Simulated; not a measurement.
The numbers below are computed, except where a source is named.
Species: Am0.5-. Configuration: [Rn] 5f6.5 7s2 7p1 (fractional occupations, a model configuration).

Code: a radial shooting solver on a logarithmic mesh with Libxc functionals. Model: scalar-relativistic Kohn-Sham, LDA (Slater exchange, Perdew-Wang correlation), spin-unpolarised, spherical densities, finite nucleus; Fermi nuclear charge, rms radius 5.9048 fm.

Energy parts (eV):
part                       energy
total                  -825898.74
kinetic                 983054.88
electron-nucleus      -2101902.76
Hartree                 306156.07
exchange-correlation    -13206.93

Orbitals (lengths in bohr, moments of r in powers of bohr):
orbital,occ.,eigenvalue (eV),<r^2>
1s,2,-125309.9,0.0002392
2s,2,-23725.90,0.003558
2p,6,-19506.85,0.003232
3s,2,-6052.991,0.02279
3p,6,-4890.356,0.02472
3d,10,-3925.995,0.02064
4s,2,-1570.614,0.1045
4p,6,-1191.042,0.1229
4d,10,-824.8893,0.1335
4f,14,-442.8362,0.1300
5s,2,-354.2406,0.4378
5p,6,-234.4237,0.5596
5d,10,-112.7850,0.7700
6s,2,-51.9384,2.125
6p,6,-23.6615,3.356
5f,6.5,-3.7715,2.162
7s,2,-3.2596,17.54
7p,1,-0.0955,55.02

The highest occupied level is 7p at -0.095 eV. Summed over all electrons, <r^2> = 145.0 bohr^2, which gives a Langevin (diamagnetic) susceptibility term of -115 x 10^-6 cm^3/mol. The electron density at the nucleus is 8.713e+06 e/bohr^3 (large components only).

Cost: the run behind this took 0.14 s of wall time on one thread (processor not recorded).
